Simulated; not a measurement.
Results of a calculation; reference values are marked as such.
Problem. All-electron atom: the polonium ion Po3+ in [Xe] 4f14 5d10 6s1 6p1 7p1 (not the ground configuration). Level of theory: Dirac Kohn-Sham, PBE, spin-unpolarised, spherical densities, finite nucleus; open shells fill j = l - 1/2 first; Fermi nuclear charge, rms radius 5.5628 fm (a radial shooting solver on a logarithmic mesh with Libxc functionals). Some entries of the table are withheld. Estimate them.

| orbital | occ. | eigenvalue (eV) | <r^2> (bohr^2) | <1/r> (bohr^-1) |
|---|---|---|---|---|
| 1s1/2 | 2 | -93070.66 | 0.0003357 | 105.1 |
| 2s1/2 | 2 | -16812.46 | 0.005020 | 26.11 |
| 2p1/2 | 2 | -16170.39 | 0.003517 | 26.08 |
| 2p3/2 | 4 | -13714.26 | 0.004695 | 20.52 |
| 3s1/2 | 2 | -4106.637 | 0.03249 | 9.569 |
| 3p1/2 | 2 | (1) | (2) | 9.483 |
| 3p3/2 | 4 | (3) | (4) | 8.026 |
| 3d3/2 | 4 | -2781.698 | (5) | 7.927 |
| 3d5/2 | 6 | -2665.157 | (6) | 7.608 |
| 4s1/2 | 2 | -982.0325 | 0.1547 | 4.074 |
| 4p1/2 | 2 | -853.9129 | 0.1562 | 3.965 |
| 4p3/2 | 4 | -717.0098 | 0.1866 | 3.462 |
| 4d3/2 | 4 | -508.2289 | 0.1921 | 3.269 |
| 4d5/2 | 6 | -482.6767 | 0.2024 | 3.157 |
| 4f5/2 | 6 | -211.1703 | 0.2160 | (7) |
| 5s1/2 | 2 | -206.2653 | 0.7345 | 1.719 |
| 4f7/2 | 8 | -205.1901 | 0.2221 | (8) |
| 5p1/2 | 2 | -161.0902 | 0.8298 | 1.600 |
| 5p3/2 | 4 | -133.9026 | 1.005 | 1.417 |
| 5d3/2 | 4 | -69.8206 | 1.475 | 1.157 |
| 5d5/2 | 6 | -66.2888 | 1.569 | 1.117 |
| 6s1/2 | 1 | -47.9680 | 3.977 | 0.6885 |
| 6p1/2 | 1 | -36.5748 | 5.137 | 0.6013 |
| 6p3/2 | 0 | -32.5500 | 6.184 | 0.5421 |
| 7p1/2 | 1 | -15.8029 | 22.52 | 0.2845 |
| 7p3/2 | 0 | -14.7427 | 25.26 | 0.2692 |

Solution. 
(1) 3p1/2 eigenvalue (eV): -3814.206
(2) 3p1/2 <r^2> (bohr^2): 0.02944
(3) 3p3/2 eigenvalue (eV): -3262.395
(4) 3p3/2 <r^2> (bohr^2): 0.03573
(5) 3d3/2 <r^2> (bohr^2): 0.02715
(6) 3d5/2 <r^2> (bohr^2): 0.02885
(7) 4f5/2 <1/r> (bohr^-1): 2.837
(8) 4f7/2 <1/r> (bohr^-1): 2.794

Run time: the run behind this took 0.2 s (wall time) on one thread (processor not recorded).
